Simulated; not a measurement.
`CS(=O)(=O)Cc1ccccc1` and `CS(=O)(=O)c1ccccc1` differ in one atom or group.

PBE0-D4/def2-TZVP geometries, multiplicity 1. Each molecule was computed in one conformer, which needn't be the lowest.

| property | `CS(=O)(=O)Cc1ccccc1` |
| --- | --- |
| HOMO–LUMO gap (B3LYP/def2-TZVPP) / eV | 6.24 |
| HOMO–LUMO gap (ωB97M-V/def2-TZVPP) / eV | 10.68 |
| size of the dipole moment (ωB97M-V/def2-TZVPP) / D | 4.63 |
| LUMO energy (PBE/def2-TZVPP) / eV | -1.66 |
| HOMO–LUMO gap (PBE0/def2-TZVPP) / eV | 6.63 |
| LUMO energy (PBE0/def2-TZVPP) / eV | -0.79 |

**Question.** What does the change do to each property? (An estimate is asked.)

**Answer.** Computed: 
```tsv
property	`CS(=O)(=O)c1ccccc1`	shift
HOMO–LUMO gap (B3LYP/def2-TZVPP) / eV	6.24	0.00
HOMO–LUMO gap (ωB97M-V/def2-TZVPP) / eV	10.73	0.05
size of the dipole moment (ωB97M-V/def2-TZVPP) / D	4.91	0.28
LUMO energy (PBE/def2-TZVPP) / eV	-2.17	-0.51
HOMO–LUMO gap (PBE0/def2-TZVPP) / eV	6.64	0.01
LUMO energy (PBE0/def2-TZVPP) / eV	-1.32	-0.53
```

Dipoles are sizes alone; their direction can turn.

B3LYP here is the variant with VWN-RPA as its local correlation; programs differ in this.

Positive LUMOs are unbound, so they and the gaps depend on the basis.

Wall times of runs on species here (18 to 21 atoms): B97M-V/def2-TZVPP single point (2 runs), 3.5 to 9.5 s each; PBE0-D4/def2-TZVP relaxation (2 runs), 11 to 56 s each. They ran on one NVIDIA H100 GPU, with 4 threads of AMD EPYC 7R13. The hosts and some GPUs were shared, so the times are rough. The program was a development build.
